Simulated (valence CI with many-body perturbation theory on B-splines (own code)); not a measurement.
The numbers below are computed, except where a source is named.
**From CI to CI+MBPT in Hs VI**

Method: relativistic CI+MBPT: three valence electrons over a frozen Dirac-Fock core [Rn] 5f14, radial functions for each j: 9 s, 9 p, 10 d, 8 f, 5 g, 3 h, 1 i, with the one-electron correlation potential Σ1, the two-electron term Σ2, the three-electron term Σ3, Breit, model QED; selected CI, second order for the rest, scaled by the run's own slope (own B-spline code, finite nucleus).

No measured levels were compared; by estimate terms of the open shell hold to 2 to 4 % of their energy, and close levels can change places; different configurations can be misplaced against each other by 1,000 to 8,000 cm⁻¹. Core correlation moves these levels by up to 19000 cm⁻¹, and in measured spectra 5 to 20 % of such shifts remained as error; rates that hang on mixing are uncertain with them.

Each rung adds one term. CI alone is the Dirac-Coulomb CI over the frozen core; QED comes last and gives the full result, which names the levels. Energies are above (6d3/2^3) J=3/2 on the same rung, in cm⁻¹.

Levels are named by their leading jj configuration (3d3/2^4 stands for four electrons in 3d with j = 3/2), which in mixed levels can hold well under half, so a name can repeat and another be missing. Letters in brackets count levels of one name in rising energy.

| Level | CI alone |
| --- | --- |
| (6d3/2^2 6d5/2) J=5/2 [a] | 13164 |
| (6d3/2^2 6d5/2) J=3/2 | 17714 |
| (6d3/2^2 6d5/2) J=7/2 | 19298 |
| (6d3/2^2 6d5/2) J=1/2 | 20478 |
| (6d3/2^2 6d5/2) J=9/2 | 21172 |
| (6d3/2^2 6d5/2) J=5/2 [b] | 32738 |
| (6d3/2 6d5/2^2) J=7/2 [a] | 33191 |
| (6d3/2 6d5/2^2) J=9/2 | 35994 |
| (6d3/2^2 7s) J=3/2 | 34618 |
| (6d3/2 6d5/2^2) J=1/2 | 37261 |
| (6d3/2^2 7s) J=5/2 | 38180 |
| (6d3/2 6d5/2^2) J=3/2 [a] | 39485 |
| (6d3/2 6d5/2^2) J=11/2 | 43577 |
| (6d3/2 6d5/2^2) J=5/2 [a] | 45032 |
| (6d3/2 6d5/2^2) J=7/2 [b] | 47737 |
| (6d3/2 6d5/2^2) J=5/2 [b] | 47438 |

Question: What do these energies become with core correlation, Breit and QED?

Answer: (6d3/2^2 6d5/2) J=5/2 [a] 15243 (+2079); (6d3/2^2 6d5/2) J=3/2 19934 (+2220); (6d3/2^2 6d5/2) J=7/2 21898 (+2600); (6d3/2^2 6d5/2) J=1/2 22858 (+2380); (6d3/2^2 6d5/2) J=9/2 23684 (+2511); (6d3/2^2 6d5/2) J=5/2 [b] 36469 (+3731); (6d3/2 6d5/2^2) J=7/2 [a] 37826 (+4636); (6d3/2 6d5/2^2) J=9/2 40638 (+4645); (6d3/2^2 7s) J=3/2 40711 (+6093); (6d3/2 6d5/2^2) J=1/2 42335 (+5073); (6d3/2^2 7s) J=5/2 44377 (+6197); (6d3/2 6d5/2^2) J=3/2 [a] 45435 (+5950); (6d3/2 6d5/2^2) J=11/2 48383 (+4805); (6d3/2 6d5/2^2) J=5/2 [a] 49563 (+4531); (6d3/2 6d5/2^2) J=7/2 [b] 53082 (+5345); (6d3/2 6d5/2^2) J=5/2 [b] 54135 (+6697).

Question: How does the ionisation energy move along the ladder, and which term matters most?

Answer: CI alone 62.204, + Σ1 63.854, + Σ2 64.511, + Σ3 64.504, + Breit 64.480, + QED 64.497 eV. The largest step is Σ1, 1.650 eV. NIST lists 64 ± 0.5 eV (semi-empirical).

Cost: the calculation behind this took 4.3 min of wall time on one thread of Intel Xeon at 2.3 GHz. The host was shared with other jobs.
